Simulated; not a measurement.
The input (input.yaml):

```yaml
crystal:
  periodic: [false, false, false]
  atoms:
    - { symbol: Sn, position_ang: [0.0, 0.0, 0.0] }
    - { symbol: O, position_ang: [0.0, 0.0, 2.31] }
    - { symbol: H, position_ang: [-0.9095, -0.2814, 2.6471] }
    - { symbol: Cl, position_ang: [2.2726, 0.0, -0.8025] }
    - { symbol: Cl, position_ang: [-1.1351, 1.9666, -0.8025] }
    - { symbol: H, position_ang: [-0.8195, -1.4198, -0.5794] }
    - { symbol: Br, position_ang: [1.5157, 2.2857, 0.9113] }
    - { symbol: H, position_ang: [0.7283, 1.0983, 2.1414] }
basis:
  gaussian: { orbitals: def2-SVP }
hamiltonian:
  xc: pbe0
relax:
  f_tol: 0.15
  max_steps: 25
  restrain:
    - { distance: [0, 6], at: 2.59, k: 30.0 }
    - { distance: [7, 1], at: 1.01, k: 30.0 }
    - { distance: [0, 1], at: 3.16, k: 30.0 }
    - { distance: [7, 6], at: 2.75, k: 30.0 }
```

Run as:

```bash
$ dft run input.yaml --threads 4 --pin off --max-ram 5120MiB --backend cpu --events-out ev --progress --plain --runs-dir out
```

Hardware: 4 threads of Arm Neoverse V2, on a shared host.

**Question.** Roughly how long does this run take, and how much memory?

**Answer.** 55 s, with a peak of 0.38 GiB, for 24 ionic steps.
